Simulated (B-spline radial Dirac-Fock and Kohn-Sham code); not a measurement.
**Magnetic form factor of the 5f shell of Md**

System: the Md atom, 1s2 2s2 2p6 3s2 3p6 3d10 4s2 4p6 4d10 4f14 5s2 5p6 5d10 5f13 6s2 6p6 7s1 7p1 (an excited configuration).

Input file task.json (cfg lists n, l and occupation; rrms is the nuclear radius in fm):

```json
{"items": [{
  "Z": 101,
  "q": 0,
  "cfg": [[1, 0, 2], [2, 0, 2], [2, 1, 6], [3, 0, 2], [3, 1, 6], [3, 2, 10], [4, 0, 2], [4, 1, 6], [4, 2, 10], [4, 3, 14], [5, 0, 2], [5, 1, 6], [5, 2, 10], [5, 3, 13], [6, 0, 2], [6, 1, 6], [7, 0, 1], [7, 1, 1]],
  "A": 258,
  "rrms": 5.8921,
  "do": ["scatter"],
  "s": [0.0, 0.09, 0.11, 0.13, 0.16, 0.19, 0.23, 0.28, 0.34, 0.4, 0.49, 0.59, 0.71, 0.85, 1.03, 1.24, 1.5, 1.81, 2.18, 2.63, 3.17, 3.82, 4.61],
  "pz": [0, 0.1, 0.14, 0.2, 0.27, 0.38, 0.53, 0.75, 1.0, 1.5, 2.0, 2.8, 4.0, 5.6, 7.8, 11.0, 15.0, 21.0, 30.0, 41.0, 58.0],
  "hv_scatter": [1000, 2000, 5000, 10000, 30000, 100000, 200000, 1000000]
}]}
```

Launch: `python xray_run.py task.json out`

The computed values come from an atomic code on a B-spline grid: relativistic Hartree-Fock (Dirac-Fock) wave functions, averaged over the configuration. ⟨j_K⟩ is the integral of the 5f radial density with the spherical Bessel function j_K(4πsr), s = sin θ/λ.

```
s (Å⁻¹)     ⟨j0⟩     ⟨j2⟩    ⟨j4⟩    ⟨j6⟩
      0   1.0000   0.0000  0.0000  0.0000
   0.09   0.9208   0.0309  0.0005  0.0000
   0.11   0.8847   0.0445  0.0011  0.0000
   0.13   0.8438   0.0595  0.0021  0.0001
   0.16   0.7755   0.0836  0.0043  0.0002
   0.19   0.7019   0.1080  0.0077  0.0005
   0.23   0.6006   0.1387  0.0139  0.0012
   0.28   0.4770   0.1709  0.0243  0.0029
   0.34   0.3429   0.1973  0.0392  0.0063
    0.4   0.2309   0.2096  0.0552  0.0112
   0.49   0.1077   0.2053  0.0773  0.0206
   0.59   0.0265   0.1785  0.0955  0.0327
   0.71  -0.0149   0.1328  0.1054  0.0465
   0.85  -0.0198   0.0801  0.1021  0.0588
   1.03  -0.0013   0.0305  0.0825  0.0656
   1.24   0.0190   0.0022  0.0529  0.0618
    1.5   0.0266  -0.0040  0.0226  0.0470
```

Radial moments of the shell: ⟨r²⟩ = 1.401, ⟨r⁴⟩ = 4.411, ⟨r⁶⟩ = 30.30 in powers of bohr.
